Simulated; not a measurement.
**Molecular dynamics of C$_{2}$H$_{8}$BClN$_{2}$**

Input file:

```yaml
crystal:
  periodic: [false, false, false]
  atoms:
    - { symbol: B, position_ang: [0.0998, 0.904, 0.276] }
    - { symbol: "N", position_ang: [1.8795, 1.07, 0.045] }
    - { symbol: "N", position_ang: [-0.3849, -0.3726, 0.2915] }
    - { symbol: C, position_ang: [-1.4855, -1.1668, 0.7465] }
    - { symbol: C, position_ang: [0.1135, -0.3862, -1.075] }
    - { symbol: H, position_ang: [1.3112, 0.3063, -0.9128] }
    - { symbol: Cl, position_ang: [-0.6692, 2.4378, 0.5311] }
    - { symbol: H, position_ang: [2.1346, 2.0248, -0.1669] }
    - { symbol: H, position_ang: [2.4344, 0.7536, 0.8301] }
    - { symbol: H, position_ang: [-1.6336, -0.9975, 1.8117] }
    - { symbol: H, position_ang: [-2.4158, -0.9236, 0.2196] }
    - { symbol: H, position_ang: [-1.2569, -2.2232, 0.5802] }
    - { symbol: H, position_ang: [0.4712, -1.385, -1.3479] }
    - { symbol: H, position_ang: [-0.5985, -0.0416, -1.829] }
magnetization:
  spin_polarized: true
basis:
  gaussian: { orbitals: STO-3G }
hamiltonian:
  xc: pbe
  dispersion: d4
md:
  timestep: 0.5
  n_steps: 150
  ensemble: nve
  temperature: 100.0
  initial_velocities: maxwell_boltzmann
  seed: 28842
```

Command:

```bash
$ dft run input.yaml --threads 1 --pin off --max-ram 2048MiB --backend cpu --events-out ev --progress --plain --runs-dir out
```

It starts from a rough guess of a transition structure, not a stationary point.

Output, in part (step lines, the closing report, with atoms numbered from 0):

```
md step     0: t =     0.00 fs  T =   100.0 K  F+E_penalty+E_count = -18159.82025694 eV  E_kin = 0.155112 eV  conserved = -18159.66514494 eV  (26 SCF iters)
md step     1: t =     0.50 fs  T =   116.5 K  F+E_penalty+E_count = -18159.84663345 eV  E_kin = 0.180696 eV  conserved = -18159.66593764 eV  (23 SCF iters)
md step     2: t =     1.00 fs  T =   143.3 K  F+E_penalty+E_count = -18159.88925196 eV  E_kin = 0.222310 eV  conserved = -18159.66694188 eV  (29 SCF iters)
[... lines left out ...]
Total energy: -18161.66472411 eV, -667.4288681926 hartree
Atom 0 at     0.457648     0.908577     0.080790 Å, force     0.041057     4.672267     1.173676 eV/Å
Atom 1 at     1.744899     1.518574     0.447078 Å, force    -1.411747    -2.769705    -1.768360 eV/Å
Atom 2 at    -0.224612    -0.252196    -0.364437 Å, force     0.043359     0.479839     1.335281 eV/Å
Atom 3 at    -1.314410    -0.387905     0.645021 Å, force    -1.251062    -1.239119     1.307259 eV/Å
Atom 4 at    -0.099493    -1.438625    -1.255094 Å, force     4.295279     3.331466    -0.478915 eV/Å
Atom 5 at     0.899078    -1.237446    -1.786686 Å, force    -1.289141    -0.726733     0.155317 eV/Å
Atom 6 at    -0.745938     2.324622     0.760574 Å, force     0.220838     0.083118    -0.774884 eV/Å
Atom 7 at     1.909904     2.353032     1.082721 Å, force    -0.553479    -0.832538    -0.446734 eV/Å
Atom 8 at     2.267700     0.655814     0.647371 Å, force     2.389023    -0.039891     0.676032 eV/Å
Atom 9 at    -1.116553     0.322482     1.474516 Å, force    -0.297680    -0.490964    -0.089398 eV/Å
Atom 10 at    -2.321780    -0.104002     0.254808 Å, force     0.106150    -0.524956    -0.130557 eV/Å
Atom 11 at    -1.286933    -1.420744     1.093915 Å, force    -0.369311     0.283193    -0.547303 eV/Å
Atom 12 at    -0.010548    -2.350572    -0.718827 Å, force    -0.144286    -1.861658     1.129316 eV/Å
Atom 13 at    -0.890780    -1.420660    -1.956935 Å, force    -1.778998    -0.364318    -1.540730 eV/Å
Dipole moment:     0.466505    -0.758824    -0.019159 e Å
```

The steps, from the saved trajectory:

```tsv
time (fs)	T (K)	potential energy less start (eV)	conserved less start (meV/atom)
0.0	100	0.000	0.00
2.5	198	-0.154	-0.17
5.0	277	-0.275	0.02
7.5	661	-0.872	-0.20
10.0	946	-1.314	-0.16
12.5	1328	-1.911	-0.44
15.0	1245	-1.777	-0.11
17.5	1197	-1.704	-0.18
20.0	1300	-1.864	-0.21
22.5	1548	-2.252	-0.36
25.0	1565	-2.275	-0.14
27.5	1608	-2.341	-0.18
30.0	1712	-2.505	-0.31
32.5	1760	-2.579	-0.26
35.0	1803	-2.645	-0.20
37.5	1785	-2.617	-0.25
40.0	1724	-2.525	-0.43
42.5	1540	-2.236	-0.10
45.0	1657	-2.419	-0.23
47.5	1667	-2.432	-0.14
50.0	1652	-2.414	-0.51
52.5	1223	-1.743	-0.11
55.0	1055	-1.485	-0.22
57.5	860	-1.178	0.04
60.0	1112	-1.575	-0.41
62.5	1244	-1.776	-0.17
65.0	1430	-2.068	-0.41
67.5	1222	-1.741	-0.03
70.0	1176	-1.673	-0.32
72.5	1122	-1.587	-0.15
75.0	1286	-1.844	-0.32
```

The run went to its last step. The conserved energy stayed within 0.51 meV per atom of its start (net change -0.32 meV per atom), so the integration is sound. The system heated up, since it started high on the potential surface and ran downhill. A run of 0.075 ps of so small a system gives no equilibrium averages. The orbitals stay closed-shell, which can raise the energy where a bond breaks towards radicals; this wasn't checked here. Limits of this set-up: minimal basis.

The step under study would form N2–H6, B1–C5 and break B1–N2, C5–H6. These pairs go: N2–H6 1.35 → 3.65 Å, B1–C5 1.87 → 2.76 Å, B1–N2 1.80 → 1.47 Å, C5–H6 1.39 → 1.15 Å. In the last frame they stand as before the step (other bonds may differ from the relaxed reactants and products). It ends as one piece, C2H8BClN2. Pairs count as bonded within 1.25 times the sum of covalent radii (0.12 Å more for H–H).

Last frame:

```xyz
14
Properties=species:S:1:pos:R:3
B 0.458 0.909 0.081
N 1.745 1.519 0.447
N -0.225 -0.252 -0.364
C -1.314 -0.388 0.645
C -0.100 -1.439 -1.255
H 0.899 -1.237 -1.787
Cl -0.746 2.325 0.761
H 1.910 2.353 1.083
H 2.268 0.656 0.647
H -1.117 0.323 1.474
H -2.322 -0.104 0.255
H -1.287 -1.421 1.094
H -0.011 -2.351 -0.719
H -0.891 -1.421 -1.957
```

Time of the run: 11 min on 1 thread of Arm Neoverse V2, on a shared host, peak memory 0.13 GiB.
